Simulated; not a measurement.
**One elementary step**

Start structure (CH5FZn, closed shell), relaxed at PBE0-D4/def2-TZVP:

Zn1  (0.005, 0.201, 0.604)
H2  (0.597, -0.406, 1.916)
C3  (-0.750, 1.003, -0.984)
H4  (1.269, -1.775, 1.439)
F5  (1.577, -2.506, 0.938)
H6  (-1.382, 1.857, -0.732)
H7  (0.041, 1.350, -1.653)
H8  (-1.358, 0.276, -1.528)
(Å)

The step: CH₄Zn ([CH3][ZnH]) + HF → CH₃FZn ([CH3][Zn][F]) + H₂; bonds formed: Zn1–F5, H2–H4; bonds broken: Zn1–H2, H4–F5. Computed with an electronic-structure code (basis: def2-TZVPP and def2-QZVPP); correlated methods freeze the cores. The 3s and 3p shells of Cu and Zn are frozen; filled d shells are correlated. Extrapolation: Hartree–Fock as exp(−7.88 √X), correlation as X^−2.97. Energies below are by CCSD(T) at an estimated basis limit (MP2 extrapolated from triple and quadruple zeta, plus CCSD(T) − MP2 in triple zeta).

Q: What are the electronic barrier and the energy of the step, from the start structure to the end structure? (An estimate is asked for; the value comes from the calculation.)

A: By the calculation: Barrier 0.555 eV; step energy -0.613 eV (downhill); reverse barrier, their difference, 1.168 eV. Barrier and step energy count from the start structure, the reverse barrier from the end structure.

The saddle point: One imaginary mode of 905i cm⁻¹.
| pair | start (Å) | saddle (Å) | end (Å) |
| --- | --- | --- | --- |
| Zn1–F5 | 3.15 | 2.03 | 1.76 |
| H2–H4 | 1.60 | 0.99 | 0.75 |
| Zn1–H2 | 1.56 | 1.78 | 3.13 |
| H4–F5 | 0.94 | 1.21 | 2.60 |

Zero-point energy (harmonic, PBE0-D4): ZPE is 1.451 eV at the start and 1.364 eV at the saddle, so the barrier goes from 0.555 to 0.468 eV.

T1 diagnostic: at most 0.016.

Labels in which every atom is bracketed show which atoms are joined, not bond orders.

For scale, one of the runs: CCSD(T)/def2-TZVPP, 196 basis functions, launched by `dft run in.yaml --threads 4 --pin off --events-out ev --progress --plain --max-ram 9574MiB`. Time: 39 s of wall clock on 4 CPU threads of an Intel Xeon Platinum 8259CL; the host was shared. Peak host memory: 2.3 GiB.
